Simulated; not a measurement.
C₂H₇CuSi⁺, that is Cu(C2H4)(SiH3) with one electron fewer. Charge 1, multiplicity 2. Geometry PBE0-D4/def2-SVP, that of the neutral singlet; atoms count from 1.

```tsv
atom	x (Å)	y (Å)	z (Å)
Cu1	-0.0653	0.0915	-0.0362
C2	0.9196	-1.7994	0.0219
C3	1.2191	-1.1201	1.1597
H4	0.0891	-2.5124	-0.0166
H5	1.5754	-1.7641	-0.8546
H6	2.1270	-0.5131	1.2414
H7	0.6410	-1.2614	2.0792
Si8	-1.3619	1.8644	-0.7492
H9	-2.0743	1.6119	-2.0548
H10	-0.6030	3.1448	-0.9889
H11	-2.4666	2.2579	0.1982
```

Question: Estimate the Mulliken populations from the PBE0/def2-TZVP orbitals of the program.

Answer: 
```
atom  charge (e)  spin (α − β)  d electrons
 Cu1        0.08          0.42         9.85
  C2       -0.18          0.01            –
  C3       -0.17          0.01            –
  H4        0.21          0.00            –
  H5        0.21          0.00            –
  H6        0.21          0.00            –
  H7        0.21          0.00            –
 Si8        0.20          0.46            –
  H9        0.08          0.04            –
 H10        0.08          0.03            –
 H11        0.08          0.03            –
```
Mulliken values and Mayer orders depend strongly on the basis.

Question: Where does the spin sit?

Answer: Summed by element: Cu 0.42, C 0.02, H 0.10, Si 0.46, of 1 unpaired in all. Largest on single atoms: Si8 0.46, Cu1 0.42, H9 0.04.

Question: And the Mayer bond orders between bonded heavy atoms (over 0.3)?

Answer: Cu1–C2 0.45 (2.13 Å); Cu1–C3 0.45 (2.13 Å); Cu1–Si8 0.68 (2.31 Å); C2–C3 1.52 (1.36 Å).
